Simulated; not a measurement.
Input:

Input:
```yaml
crystal:
  periodic: [false, false, false]
  atoms:
    - {symbol: Cu, position_ang: [-0.00000000, -0.00000000, -0.41803296]}
    - {symbol: F, position_ang: [0.00000000, 0.00000000, 1.34699509]}
basis:
  gaussian:
    orbitals: def2-TZVPP
hamiltonian:
  xc: pbe
magnetization: {spin_polarized: true, initial_magnetization: 2}
correlation: {method: rpa, electrons: outside_noble_gas}
```

### Question
Which total energy does the run end on?

### Answer
-1739.28928 Eh (RPA@PBE/def2-TZVPP). The basis has 95 functions.

This is the triplet, set in the input, and an excited state: the ground state of CuF is a closed-shell singlet, which this run did not compute.
